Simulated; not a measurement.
Reaction (ligand exchange at a Ge–O bond): `ClBC[O][GeH3]` + `O=C[SeH]` → `O=C[Se][GeH3]` + `OCBCl`

Computed with an electronic-structure code on PBE0-D4/def2-TZVP structures; ΔE is electronic, products minus reactants. CCSD(T)/CBS is the MP2 limit (def2-TZVPP, def2-QZVPP) plus CCSD(T) − MP2 in def2-TZVPP, frozen cores. Functionals use def2-TZVPP. For Ge, Se outer-core shells are correlated without core-valence functions, which leaves a few kJ/mol of doubt a bond. Scalar relativity is left out up to krypton. One conformer a species, not always the lowest.

```
        species  PBE energy (Eh)
`ClBC[O][GeH3]`      -2678.39794
     `O=C[SeH]`      -2515.63746
`O=C[Se][GeH3]`      -4593.54518
        `OCBCl`       -600.51322
```

**Question.** Work out ΔE.

**Answer.** ΔE = (-4593.54518) + (-600.51322) − (-2678.39794) − (-2515.63746) = -0.02300 Eh = -60.4 kJ/mol. CCSD(T)/CBS gives -55.4 kJ/mol.

Largest T1 diagnostic among the species: 0.015.

In def2-TZVPP, CCSD(T) changes the Hartree–Fock value by −9.1 kJ/mol (the triples alone add −1.8 kJ/mol) and MP2 changes it by −13.2 kJ/mol.

Wall-clock times of runs on species here (5 to 11 atoms): PBE0-D4/def2-TZVPP single point (4 runs), 2.7 to 3.4 s each; CCSD(T)/def2-TZVPP single point (4 runs), 36 s to 3 min each. They ran on 2 to 4 threads of various Arm Neoverse and Intel Xeon processors. The hosts were shared with other jobs. The program was a development build.
